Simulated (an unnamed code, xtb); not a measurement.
Species: MgO, net charge 0, triplet state. SMILES: [O][Mg]

Atoms: Mg1, O2. Bonds: Mg1-O2.

Optimised bond lengths (Å) and angles (degrees) at several levels: GFN1-xTB with xtb; GFN2-xTB with xtb; PBE/def2-TZVP with the unnamed code; PBE0/def2-TZVP with the unnamed code; wB97X-V/def2-TZVP with the unnamed code.

```
coordinate  GFN1-xTB  GFN2-xTB  PBE/def2-TZVP  PBE0/def2-TZVP  wB97X-V/def2-TZVP
----------  --------  --------  -------------  --------------  -----------------
Mg1-O2         1.876     1.784          1.908           1.882              1.883
```
